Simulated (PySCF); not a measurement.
The isolated species Cu(CO)(SMe) (`C[S][Cu]<-[C-]#[O+]`) is ionised with synchrotron light (hν = 2900.0 eV). Calculated photoelectron kinetic energies of its computed core levels, recoil neglected:

| line | kinetic energy (eV) |
| --- | --- |
| 1 | 2609.20 |
| 2 | 1960.51 |
| 3 | 1939.86 |
| 4 | 424.46 |

The calculation used delta-SCF UKS SCAN, pcX-2 on the ionised atom (unc-x2c-TZVPall on a metal), pcseg-1 elsewhere, spin-free X2C (PySCF).

Convert to binding energies and name the level and atom behind each line. Bonds: Cu1–C2, Cu1–S4, C2–O3, S4–C5. Hydrogens: H6, H7, H8 on C5.

Against the vacuum level, binding energy = hν − kinetic energy.

```csv
line,binding energy (eV),level,atoms,environment
1,290.80,C 1s,C5,carbon bonded to S and 3 H
2,939.49,Cu 2p3/2,Cu1,copper bonded to C and S
3,960.14,Cu 2p1/2,Cu1,copper bonded to C and S
4,2475.54,S 1s,S4,sulfur bonded to C and Cu
```

Express the binding energy of S 1s of S4 in atomic units and per mole.

2475.54 eV = 90.9744 Eh = 238853 kJ/mol.

Other core shells, valence and Auger electrons aren't listed. The list is incomplete; no value stands for C 1s of C2 (hole states with ⟨S²⟩ of 1 or more are left out). Spin–orbit coupling isn't in the SCF: each 2p doublet comes from a relaxed spin-free hole plus a matrix of the shell (mean-field spin–orbit coupling and the ground-state 2p splitting), with 2p3/2 averaged over its two sublevels. 2p1/2 minus 2p3/2 (ligand field included): Cu 20.65 eV. Satellites of the metal's 2p lines aren't described. No level of oxygen is listed. Geometry: PBE0-D3(BJ)/def2-SVP; no solvent, vibrations or thermal averaging. Metal 2p energies of this one-determinant scheme are less reliable than its 1s energies.

Run time: the PySCF run behind this (8 atoms in its input) took 1.7 min of wall time on one thread of AMD EPYC, with a peak memory of 0.46 GiB. The host was shared with other jobs, which can slow a run.
